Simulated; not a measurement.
Reactions of GeH12Si4, SMILES `[SiH3][SiH2][SiH2][SiH2][GeH3]`.

Isolated molecules relaxed with PBE0-D4/def2-TZVP; ΔE leaves out vibrations. CBS: MP2 limit from def2 TZ/QZ plus the TZ coupled-cluster correction, frozen cores. This one scheme is used for every species. DFT in def2-TZVPP. Elements past krypton have def2 core potentials. For Ge, Te outer-core shells are correlated without core-valence functions, which leaves a few kJ/mol of doubt a bond. Scalar relativity is left out up to krypton. One conformer a species, not always the lowest.

```
                                                                                          reaction  r2SCAN-D4 (kcal/mol)  revPBE-D4 (kcal/mol)
`[SiH3][SiH2][SiH2][SiH2][GeH3]` + `[GeH3][TeH]` → `[GeH3][Te][GeH3]` + `[SiH3][SiH2][SiH2][SiH3]`                  -9.8                  -8.7
`[SiH3][SiH2][SiH2][SiH2][GeH3]` + `N[SiH](F)F` → `N[Si](F)(F)[SiH3]` + `[SiH3][SiH2][SiH2][GeH3]`                   4.9                   4.4
 `[SiH3][SiH2][SiH2][SiH2][GeH3]` + `[GeH3][GeH3]` → `[GeH3][SiH2][SiH2][SiH2][GeH2][GeH3]` + SiH₄                  -4.9                  -4.9
             `[SiH3][SiH2][SiH2][SiH2][GeH3]` + `O=CO` → `O=CO[SiH2][SiH3]` + `[SiH3][SiH2][GeH3]`                 -12.5                  -8.6
```

Question: Give the CCSD(T)/CBS values in the same order. (Best estimate.)

Answer: The calculation gave: -10.7, 5.5, -6.5, -13.9 kcal/mol.

Largest T1 diagnostic: 0.016, for `O=CO`.

Wall-clock times of runs on species here (5 to 20 atoms): revPBE-D4/def2-TZVPP single point (13 runs), 1 to 5 s each on 2 to 8 threads, plus one NVIDIA H100 GPU for 2 of the runs; PBE0-D4/def2-TZVP vibrational analysis (11 runs), 9 s to 3.4 min each on 2 to 8 threads. They ran on various AMD EPYC and Arm Neoverse processors (where recorded). Some hosts and some GPUs were shared, and the program was a development build.
